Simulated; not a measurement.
Problem. Species: At57+. Configuration: [Ar] 3d10. All-electron calculation, scalar-relativistic Kohn-Sham, LDA (Slater exchange, VWN5 correlation), spin-polarised, spherical densities, finite nucleus; Fermi nuclear charge, rms radius 5.5391 fm. Program: a radial shooting solver on a logarithmic mesh with Libxc functionals. Some entries of the table are withheld. Estimate them.

orbital,occ.,eigenvalue (eV),<r^2> (bohr^2)
1s,2,-99187.79,(1)
2s,2,(2),(3)
2p,6,(4),0.004209
3s,2,-7382.252,0.03022
3p,6,-6643.568,0.03113
3d,10,-5958.134,0.02533
4s,0,-3697.437,(5)
4p,0,-3413.537,(6)

Solution. 
(1) 1s <r^2> (bohr^2): 0.0003255
(2) 2s eigenvalue (eV): -20696.26
(3) 2s <r^2> (bohr^2): 0.004892
(4) 2p eigenvalue (eV): -18120.95
(5) 4s <r^2> (bohr^2): 0.1136
(6) 4p <r^2> (bohr^2): 0.1213

The calculation behind this took 0.16 s of wall time on one thread (processor not recorded).
